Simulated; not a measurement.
Results of a calculation; reference values are marked as such.
Species: Po+. Configuration: [Hg] 6p3 (the NIST ground configuration). Level of theory: Dirac Kohn-Sham, PBE, spin-unpolarised, spherical densities, finite nucleus; open shells fill j = l - 1/2 first; Fermi nuclear charge, rms radius 5.5628 fm (a radial shooting solver on a logarithmic mesh with Libxc functionals).

Spin-orbit splittings of the eigenvalues, e(l+1/2) - e(l-1/2), with zeta = 2 splitting/(2l+1) and mean radii in bohr:

\begin{tabular}{lrrrrr}
shell & occ. & splitting (eV) & zeta (eV) & <r> j=l-1/2 & <r> j=l+1/2 \\ \hline
2p & 6 & 2456 & 1637 & 0.05291 & 0.06208 \\
3p & 6 & 551.8 & 367.9 & 0.1587 & 0.1754 \\
3d & 10 & 116.5 & 46.62 & 0.1521 & 0.1571 \\
4p & 6 & 136.9 & 91.26 & 0.3704 & 0.4052 \\
4d & 10 & 25.55 & 10.22 & 0.4079 & 0.4189 \\
4f & 14 & 5.978 & 1.708 & 0.4261 & 0.4321 \\
5p & 6 & 27.12 & 18.08 & 0.8596 & 0.9471 \\
5d & 10 & 3.441 & 1.377 & 1.152 & 1.192 \\
6p & 3 & 2.747 & 1.831 & 2.427 & 2.742 \\
\end{tabular}

The calculation behind this took 0.18 s of wall time on one thread (processor not recorded).
